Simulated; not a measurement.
Reactions of C2H6O2Si, SMILES `C[SiH](O)C=O`.

Program: an electronic-structure code. Geometries: PBE0-D4/def2-TZVP. ΔE: electronic, gas phase. CCSD(T)/CBS adds triple-zeta CCSD(T) − MP2 to the extrapolated MP2 energy (def2 sets, frozen cores). This one scheme is used for every species. DFT in def2-TZVPP. Each species was taken in one conformer, which may not be the lowest.

```json
{"reaction": "`C[SiH](O)C=O` + `OC=S` → `O=COC=S` + `C[SiH2]O`", "ωB97M-V (kcal/mol)": "-4.5", "CCSD/CBS(def2) (kcal/mol)": "-4.0"}
{"reaction": "`C[SiH](O)C=O` → `C=O` + `C[Si]O`", "ωB97M-V (kcal/mol)": "40.8", "CCSD/CBS(def2) (kcal/mol)": "41.7"}
{"reaction": "`C[SiH](O)C=O` + `F[SiH](F)[SiH3]` → `C[SiH](O)F` + `O=C[SiH](F)[SiH3]`", "ωB97M-V (kcal/mol)": "-1.0", "CCSD/CBS(def2) (kcal/mol)": "-1.1"}
{"reaction": "`C[SiH](O)C=O` → `O/C=C/[SiH2]O`", "ωB97M-V (kcal/mol)": "7.3", "CCSD/CBS(def2) (kcal/mol)": "6.6"}
{"reaction": "`C[SiH](O)C=O` → `O=CO` + `C[SiH]`", "ωB97M-V (kcal/mol)": "65.6", "CCSD/CBS(def2) (kcal/mol)": "67.9"}
{"reaction": "`C[SiH](O)C=O` + H₂S → `C[SiH](S)C=O` + H₂O", "ωB97M-V (kcal/mol)": "9.1", "CCSD/CBS(def2) (kcal/mol)": "8.6"}
{"reaction": "`C[SiH](O)C=O` + CH₃OH → `CO[SiH](O)C=O` + CH₄", "ωB97M-V (kcal/mol)": "-26.6", "CCSD/CBS(def2) (kcal/mol)": "-26.9"}
{"reaction": "`C[SiH](O)C=O` → `CC(=O)O[SiH3]`", "ωB97M-V (kcal/mol)": "-5.8", "CCSD/CBS(def2) (kcal/mol)": "-4.5"}
{"reaction": "`C[SiH](O)C=O` + `F[SiH2][SiH3]` → `C[SiH2]O` + `O=C[SiH](F)[SiH3]`", "ωB97M-V (kcal/mol)": "2.6", "CCSD/CBS(def2) (kcal/mol)": "2.4"}
{"reaction": "`C[SiH](O)C=O` + `N[SiH](O)F` → `C[Si@H](O)N[Si@@H](O)F` + `C=O`", "ωB97M-V (kcal/mol)": "-21.6", "CCSD/CBS(def2) (kcal/mol)": "-22.0"}
```

Task: Give the CCSD(T)/CBS values in the same order. (Best estimate.)

Result: the program gave: -4.2, 42.2, -1.1, 6.6, 68.2, 7.9, -26.7, -4.5, 2.4, -21.8 kcal/mol.

Largest T1 diagnostic: 0.018, for `O=COC=S`.

Wall-clock times of runs on species here (3 to 15 atoms): PBE0-D4/def2-TZVPP single point (22 runs), 0.2 to 3.6 s each on 2 to 4 threads, plus one NVIDIA H100 GPU for one of the runs; PBE0-D4/def2-TZVP vibrational analysis (17 runs), 0.8 s to 2.3 min each on 2 to 4 threads. They ran on various AMD EPYC, Arm Neoverse and Intel Xeon processors (where recorded). Some hosts and some GPUs were shared, and the program was a development build.
